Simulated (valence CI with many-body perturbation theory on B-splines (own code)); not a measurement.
Rf XXIII: E2, M1 decay

Calculated by valence CI with perturbative core correlation (CI+MBPT): four valence electrons over a frozen Dirac-Fock core [Xe] 4f14 5d10, radial functions for each j: 7 s, 7 p, 7 d, 7 f, 4 g, 2 h, with the one-electron correlation potential Σ1, the two-electron term Σ2, the three-electron term Σ3, Breit, model QED; selected CI, second order for the rest, scaled by the run's own slope (own B-spline code, finite nucleus).

No measured spectrum was set against this ion. As an estimate, terms of the open shell hold to a few per cent of their energy, and close levels can change places; configurations with another count of f electrons can be misplaced by thousands of cm⁻¹. The start configuration was taken from a lighter ion of the sequence.

Lines 1 to 48 of 48 in falling wavelength, among levels below 45.013 eV, chosen from the decays that carry over 1 % of a level's rate. Wavelengths and rates use the calculated energies, so an error of 2000 cm⁻¹ moves a line at 829.4 nm by 17 % and its rate by three times that or more. Electric multipoles are in the length gauge, E1 and E2 with the static RPA response of the core. S is in atomic units (e²a₀⁴ for E2 and M2, e²a₀⁶ for E3), for M1 in squared Bohr magnetons. Weak lines are less certain than strong ones. Lines between different terms over intervals too small for the method are left out, as are lines whose strength nearly cancels.

Levels are named by their leading jj configuration (3d3/2^4 stands for four electrons in 3d with j = 3/2), which in mixed levels can hold well under half, so a name can repeat and another be missing. Letters in brackets count levels of one name in rising energy.

```
λ vac (nm)                       Upper                       Lower  Type   A (s⁻¹)  S (a.u.)
      1148      (5f5/2 5f7/2 6s^2) J=1      (5f5/2 5f7/2 6s^2) J=2    M1  6.93e+00  1.17e+00
     829.4          (5f5/2^2 6s^2) J=2          (5f5/2^2 6s^2) J=4    E2  1.26e-03  2.21e-01
     823.5      (5f5/2^2 5f7/2 6s) J=8  (5f5/2^2 5f7/2 6s) J=7 [a]    M1  4.64e+01  1.63e+01
     574.5  (5f5/2 5f7/2^2 6s) J=8 [a]  (5f5/2^2 5f7/2 6s) J=7 [b]    M1  5.86e+01  7.01e+00
     551.7      (5f5/2 5f7/2 6s^2) J=2      (5f5/2 5f7/2 6s^2) J=3    M1  4.29e+01  1.33e+00
     539.2  (5f5/2 5f7/2^2 6s) J=8 [b]  (5f5/2 5f7/2^2 6s) J=7 [b]    M1  4.46e+01  4.41e+00
     464.8      (5f5/2 5f7/2 6s^2) J=6      (5f5/2 5f7/2 6s^2) J=5    M1  1.37e+02  6.63e+00
     430.0      (5f5/2 5f7/2 6s^2) J=1          (5f5/2^2 6s^2) J=0    M1  1.84e+02  1.63e+00
     429.1      (5f5/2 5f7/2^2 6s) J=9  (5f5/2 5f7/2^2 6s) J=8 [a]    M1  1.25e+02  6.95e+00
     403.7  (5f5/2^2 5f7/2 6s) J=6 [a]            (5f5/2^3 6s) J=5    M1  7.38e+02  2.34e+01
     372.2          (5f7/2^2 6s^2) J=6      (5f5/2 5f7/2 6s^2) J=6    M1  1.46e+02  3.62e+00
     371.5  (5f5/2 5f7/2^2 6s) J=8 [a]      (5f5/2^2 5f7/2 6s) J=8    M1  2.87e+02  9.26e+00
     354.7  (5f5/2 5f7/2^2 6s) J=7 [b]  (5f5/2^2 5f7/2 6s) J=7 [b]    M1  2.83e+02  7.02e+00
     340.9  (5f5/2 5f7/2^2 6s) J=8 [b]  (5f5/2 5f7/2^2 6s) J=8 [a]    M1  1.22e+02  3.05e+00
     327.8      (5f5/2 5f7/2 6s^2) J=3          (5f5/2^2 6s^2) J=2    M1  5.45e+02  4.99e+00
     318.5          (5f7/2^2 6s^2) J=2      (5f5/2 5f7/2 6s^2) J=1    M1  2.13e+02  1.28e+00
     293.4          (5f5/2^2 6s^2) J=0          (5f5/2^2 6s^2) J=2    E2  8.57e-01  1.66e-01
     283.7      (5f5/2 5f7/2 6s^2) J=5          (5f5/2^2 6s^2) J=4    M1  9.57e+02  8.91e+00
     263.0  (5f5/2 5f7/2^2 6s) J=8 [c]  (5f5/2 5f7/2^2 6s) J=8 [a]    M1  3.65e+02  4.19e+00
     259.9          (5f7/2^2 6s^2) J=4      (5f5/2 5f7/2 6s^2) J=3    M1  6.63e+02  3.88e+00
     258.9          (5f7/2^2 6s^2) J=4      (5f5/2 5f7/2 6s^2) J=4    M1  5.60e+02  3.25e+00
     258.8  (5f5/2 5f7/2^2 6s) J=8 [b]  (5f5/2 5f7/2^2 6s) J=7 [a]    M1  3.44e+02  3.76e+00
     256.0  (5f5/2 5f7/2^2 6s) J=8 [a]  (5f5/2^2 5f7/2 6s) J=7 [a]    M1  3.82e+02  4.04e+00
     249.3          (5f7/2^2 6s^2) J=2      (5f5/2 5f7/2 6s^2) J=2    M1  8.10e+02  2.33e+00
     248.6  (5f5/2 5f7/2^2 6s) J=7 [b]  (5f5/2^2 5f7/2 6s) J=6 [b]    M1  5.12e+02  4.38e+00
     235.7      (5f5/2 5f7/2 6s^2) J=4          (5f5/2^2 6s^2) J=4    M1  3.36e+02  1.47e+00
     234.9      (5f5/2 5f7/2 6s^2) J=3          (5f5/2^2 6s^2) J=4    M1  3.34e+01  1.12e-01
     219.7  (5f5/2 5f7/2^2 6s) J=6 [a]  (5f5/2^2 5f7/2 6s) J=5 [a]    M1  1.38e+03  7.04e+00
     218.4          (5f7/2^2 6s^2) J=4      (5f5/2 5f7/2 6s^2) J=5    M1  8.98e+01  3.12e-01
     214.0  (5f5/2 5f7/2^2 6s) J=8 [b]  (5f5/2^2 5f7/2 6s) J=7 [b]    M1  1.51e+02  9.35e-01
     211.3  (5f5/2 5f7/2^2 6s) J=8 [c]  (5f5/2 5f7/2^2 6s) J=7 [a]    M1  6.27e+02  3.73e+00
     206.7          (5f7/2^2 6s^2) J=6      (5f5/2 5f7/2 6s^2) J=5    M1  9.94e+02  4.23e+00
     205.6      (5f5/2 5f7/2 6s^2) J=2          (5f5/2^2 6s^2) J=2    M1  6.21e+02  1.00e+00
     199.1      (5f5/2 5f7/2^2 6s) J=9      (5f5/2^2 5f7/2 6s) J=8    M1  3.11e+02  1.73e+00
     180.4  (5f5/2 5f7/2^2 6s) J=8 [c]  (5f5/2^2 5f7/2 6s) J=7 [b]    M1  3.49e+02  1.29e+00
     177.8  (5f5/2 5f7/2^2 6s) J=8 [b]      (5f5/2^2 5f7/2 6s) J=8    M1  4.68e+01  1.66e-01
     174.4      (5f5/2 5f7/2 6s^2) J=1          (5f5/2^2 6s^2) J=2    M1  1.07e+02  6.31e-02
     171.7          (5f7/2^2 6s^2) J=2      (5f5/2 5f7/2 6s^2) J=3    M1  3.87e+02  3.64e-01
     146.2  (5f5/2 5f7/2^2 6s) J=8 [b]  (5f5/2^2 5f7/2 6s) J=7 [a]    M1  1.66e+02  3.28e-01
     138.8          (5f7/2^2 6s^2) J=0      (5f5/2 5f7/2 6s^2) J=1    M1  3.79e+03  3.75e-01
     53.84      (5f7/2 6s^2 6p1/2) J=4      (5f5/2 5f7/2 6s^2) J=6    E2  1.74e+03  6.34e-01
     51.41      (5f5/2 6s^2 6p1/2) J=2          (5f5/2^2 6s^2) J=2    E2  2.72e+03  4.36e-01
     51.24      (5f5/2 6s^2 6p1/2) J=3          (5f5/2^2 6s^2) J=4    E2  3.41e+03  7.53e-01
     51.19      (5f7/2 6s^2 6p1/2) J=3      (5f5/2 5f7/2 6s^2) J=3    E2  1.43e+03  3.15e-01
     51.16      (5f7/2 6s^2 6p1/2) J=3      (5f5/2 5f7/2 6s^2) J=4    E2  1.38e+03  3.02e-01
     49.35      (5f7/2 6s^2 6p1/2) J=3      (5f5/2 5f7/2 6s^2) J=5    E2  1.25e+03  2.28e-01
     48.41      (5f5/2 6s^2 6p1/2) J=2          (5f5/2^2 6s^2) J=4    E2  3.43e+03  4.07e-01
     48.25      (5f7/2 6s^2 6p1/2) J=4      (5f5/2 5f7/2 6s^2) J=5    E2  2.40e+03  5.05e-01
```

The run behind this needed 6.7 min (wall time) on one thread of Intel Xeon at 2.3 GHz. The host was shared with other jobs.
